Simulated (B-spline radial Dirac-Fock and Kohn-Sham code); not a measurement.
Internal conversion coefficients of Fl at 117 keV

Z = 114 (flerovium), transition energy 117 keV. Method: a Dirac-Hartree-Slater potential of the neutral atom with a Latter tail (no hole, which puts coefficients of high multipoles low close above an edge), finite nucleus with surface currents. Computed with an atomic code on a B-spline grid. The K shell is not open to conversion at this energy. Subshells that would emit electrons below 1 keV are left out.

Input of the calculation (task.json; shells as n, l, electrons):

```json
{"items": [{
  "Z": 114,
  "q": 0,
  "cfg": [[1, 0, 2], [2, 0, 2], [2, 1, 6], [3, 0, 2], [3, 1, 6], [3, 2, 10], [4, 0, 2], [4, 1, 6], [4, 2, 10], [4, 3, 14], [5, 0, 2], [5, 1, 6], [5, 2, 10], [5, 3, 14], [6, 0, 2], [6, 1, 6], [6, 2, 10], [7, 0, 2], [7, 1, 2]],
  "A": 290,
  "rrms": 6.1036,
  "do": "conversion",
  "gamma": [117.0],
  "edges": {"L1": 41448.25, "L2": 40549.37, "L3": 28431.58, "M1": 11191.27, "M2": 10716.15, "M3": 7770.87, "M4": 6988.71, "M5": 6495.98, "N1": 3243.48, "N2": 3002.75, "N3": 2155.06, "N4": 1771.35, "N5": 1636.6, "N6": 1132.56, "N7": 1092.39, "O1": 865.04, "O2": 754.57, "O3": 507.39, "O4": 343.65, "O5": 308.84, "O6": 113.35, "O7": 105.6, "P1": 169.74, "P2": 128.15, "P3": 73.19}
}]}
```

Run with: `python xray2_run.py task.json out`

```tsv
subshell	electron energy (keV)	E1	E2	M2	M4	M5
L1	75.55	0.0375	1.97	163	4350	21400
L2	76.45	0.0473	22.7	19.7	639	3570
L3	88.57	0.0280	9.21	40.3	26600	292000
M1	105.81	0.00949	0.710	49.1	2540	18300
M2	106.28	0.0108	6.75	7.01	400	3040
M3	109.23	0.00717	2.95	13.2	11900	163000
M4	110.01	0.000890	0.0593	0.319	264	4480
M5	110.50	0.000869	0.0147	0.00616	1130	37600
total		0.154	48.8	323	55500	657000
```

Question: For a pure M4 transition, what fraction of decays emits a photon?

Answer: 1/(1 + α) = 1.80e-05 with the total α = 55500; the total includes the outer subshells that are not listed.
